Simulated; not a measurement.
A structure relaxed at PBE-D4/def2-SVP, charge 0, quartet:

```xyz
23

C    -2.5162   -0.4337   -0.4510
C    -2.6500    0.2895   -1.6397
C    -1.6944    1.2438   -2.0867
C     2.2088   -1.4254    1.2909
C     2.7575   -1.8107    0.0553
C     2.3290   -1.3303   -1.2039
Co    0.3081    0.3218   -0.0331
O    -0.6904    0.8563    2.7253
O     0.5259    2.2011    0.8318
O    -1.5063   -0.4471    0.3451
O    -0.5862    1.5128   -1.5516
O     1.2471   -0.5990    1.4725
O     1.4016   -0.4925   -1.4533
H     0.0787    0.2351    2.7313
H    -1.3234    0.3532    2.1607
H     0.0091    1.9444    1.6695
H    -0.0610    2.7772    0.3028
H    -3.3818   -1.0660   -0.1372
H    -3.5801    0.1758   -2.2146
H    -1.9769    1.8379   -2.9955
H     2.6488   -1.8776    2.2114
H     3.5845   -2.5353    0.0676
H     2.8678   -1.7314   -2.0975
```

Task: Give its formula.

Result: C6H10CoO6.

Task: Summarise the bond lengths by kind (pairs closer than 1.2 times the sum of covalent radii, bridged metal pairs left out).

Result: 5 × Co–O 1.97 to 2.13 Å; 4 × C–C 1.40 to 1.42 Å; 4 × C–O 1.26 to 1.29 Å; 6 × C–H 1.10 to 1.12 Å; 4 × H–O 0.98 to 1.02 Å. The metal has 5 neighbours: O 2.08 Å, O 2.01 Å, O 2.13 Å, O 2.00 Å, O 1.97 Å.

In the quartet geometry the species has come apart into loosely held pieces.

Run time: the PBE-D4/def2-SVP relaxation behind this (23 atoms in its input) took 2.8 min of wall time on one NVIDIA H100 GPU, with 2 threads of AMD EPYC 7R13. The command was `dft run in.yaml --threads 2 --pin off --events-out ev --progress --plain --max-ram 22528MiB --backend cuda --devices 0, --max-vram 18GiB`. The host and GPU were shared, so the time is rough. The program was a development build.
